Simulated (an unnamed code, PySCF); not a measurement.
CH₄ClInO₂. Atoms are numbered in the order given.

```xyz
9

In     0.1580     0.0443     0.0000
Cl    -0.7698     2.2036     0.0000
O      2.1438    -0.1954     0.0000
H      2.5917     0.6638     0.0000
O     -1.1011    -1.5007     0.0000
C     -0.6554    -2.8395     0.0000
H     -0.0552    -3.0993    -0.8934
H     -1.5457    -3.4931     0.0000
H     -0.0552    -3.0993     0.8934
```
Charge 0, spin multiplicity 1.

The structure is a stationary point at B3LYP-D3(BJ)/def2-SVP. The def2 effective core potentials stand for the cores of In; spin–orbit coupling is left out. The values are those of a single conformer.

Vertical ionisation energy (IE) and electron affinity (EA) in eV. Rows of orbital energies are one-electron estimates. Where ΔSCF, EOM or ADC give a negative EA the extra electron is unbound and the value depends on the basis.

```csv
level,IE,EA
"−ε(HOMO), −ε(LUMO), PBE0/def2-TZVP (PySCF)",?,?
"−ε(HOMO), −ε(LUMO), PBE/def2-TZVP (PySCF)",6.50,3.34
"ΔSCF, CAM-B3LYP/def2-SVPD (unnamed code), final states of multiplicity 2 and 2",10.36,0.99
"ΔSCF, PBE/def2-SVPD (unnamed code), final states of multiplicity 2 and 2",9.73,1.04
```

Q: Complete the blanks. (Estimate from the structure and the level; the computed values follow.)

A: 
- −ε(HOMO), −ε(LUMO), PBE0/def2-TZVP (PySCF), IE: 8.03
- −ε(HOMO), −ε(LUMO), PBE0/def2-TZVP (PySCF), EA: 2.46

Q: What vertical singlet–triplet gap does ΔSCF give with CAM-B3LYP/def2-SVPD (unnamed code) and with PBE/def2-SVPD (unnamed code)? (The exact figures need the calculation; the answer reports its results.)

A: 4.16 and 3.52 eV (triplet above singlet where positive).
